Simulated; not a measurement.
Results of a calculation; reference values are marked as such.
The roentgenium ion Rg20+, configuration [Rn] 5f2 6d1 7s2 (not the ground configuration). Level of theory: scalar-relativistic Kohn-Sham, PBE, spin-polarised, spherical densities, finite nucleus; open shells are filled with parallel spins first (spin-orbit coupling, left out, can overturn this in heavy ions); Fermi nuclear charge, rms radius 6.05 fm (estimated from 0.836 A^(1/3) + 0.57 fm) (a radial shooting solver on a logarithmic mesh with Libxc functionals).

Radial electron density D(r) = 4 pi r^2 rho(r):

```
   r/bohr * D(r) (the largest magnitude, 232, reaches the edge; | marks zero)
  0.00108 |               *
 0.001247 |                  *
  0.00144 |                    *
 0.001663 |                       *
 0.001921 |                          *
 0.002218 |                             *
 0.002582 |                                *
 0.002982 |                                  *
 0.003444 |                                     *
 0.003977 |                                       *
 0.004593 |                                        *
 0.005305 |                                        *
 0.006127 |                                        *
 0.007075 |                                       *
 0.008237 |                                     *
 0.009513 |                                    *
  0.01099 |                                  *
  0.01269 |                                  *
  0.01465 |                                   *
  0.01692 |                                      *
  0.01954 |                                          *
  0.02257 |                                               *
  0.02628 |                                                    *
  0.03035 |                                                      *
  0.03505 |                                                     *
  0.04047 |                                                  *
  0.04674 |                                             *
  0.05398 |                                           *
  0.06234 |                                            *
    0.072 |                                                *
  0.08382 |                                                     *
   0.0968 |                                                     *
   0.1118 |                                                *
   0.1291 |                                        *
   0.1491 |                                   *
   0.1722 |                                    *
   0.1989 |                                        *
   0.2297 |                                         *
   0.2674 |                                  *
   0.3088 |                         *
   0.3566 |                  *
   0.4118 |               *
   0.4756 |              *
   0.5493 |            *
   0.6344 |         *
   0.7326 |      *
   0.8529 |     *
    0.985 |   *
    1.138 |  *
    1.314 | *
    1.517 |*
    1.752 *
    2.024 *
    2.337 *
    2.721 *
    3.142 *
```

D(r) has 4 maxima, at r = 0.00539, 0.0316, 0.0908, 0.217 bohr, and minima at 0.0124, 0.0557, 0.155 bohr, inside which lie 1.77, 10.48, 29.91 electrons.

Time and hardware: the calculation behind this needed 0.51 s of wall time on one thread (processor not recorded).
